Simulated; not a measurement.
The numbers below are computed, except where a source is named.
The radon ion Rn3+, configuration [Hg] 6p2.5 7s0.5 (fractional occupations, a model configuration).

Level of theory: Dirac Kohn-Sham, SOGGA, spin-unpolarised, spherical densities, point nucleus; open shells fill j = l - 1/2 first (a radial shooting solver on a logarithmic mesh with Libxc functionals).

Energy parts (eV):
part                       energy
total                  -642519.94
kinetic                 762709.18
electron-nucleus      -1635907.32
Hartree                 242011.76
exchange-correlation    -11333.57

Orbitals (lengths in bohr, moments of r in powers of bohr):
orbital  occ.  eigenvalue (eV)       <r^4>
1s1/2       2        -98455.44   2.781e-07
2s1/2       2        -17937.27  0.00003902
2p1/2       2        -17256.08  0.00002276
2p3/2       4        -14505.77  0.00003893
3s1/2       2        -4422.628    0.001399
3p1/2       2        -4114.443    0.001202
3p3/2       4        -3492.405    0.001781
3d3/2       4        -2993.546    0.001150
3d5/2       6        -2863.339    0.001291
4s1/2       2        -1078.649     0.02966
4p1/2       2        -943.0127     0.03083
4p3/2       4        -786.5604     0.04458
4d3/2       4        -567.4955     0.04931
4d5/2       6        -538.3578     0.05484
4f5/2       6        -252.3051     0.07009
4f7/2       8        -245.2625     0.07404
5s1/2       2        -233.2424      0.6221
5p1/2       2        -184.0895      0.7937
5p3/2       4        -151.2708       1.180
5d3/2       4         -80.8672       2.499
5d5/2       6         -76.3960       2.837
6s1/2       2         -51.8675       17.43
6p1/2       2         -39.0682       29.10
6p3/2     0.5         -34.1162       43.09
7s1/2     0.5         -18.8679       359.5

The highest occupied level is 7s1/2 at -18.868 eV. The density falls to 0.001 e/bohr^3 at r = 4.15 bohr.

The calculation behind this took 0.21 s (wall time) on one thread (processor not recorded).
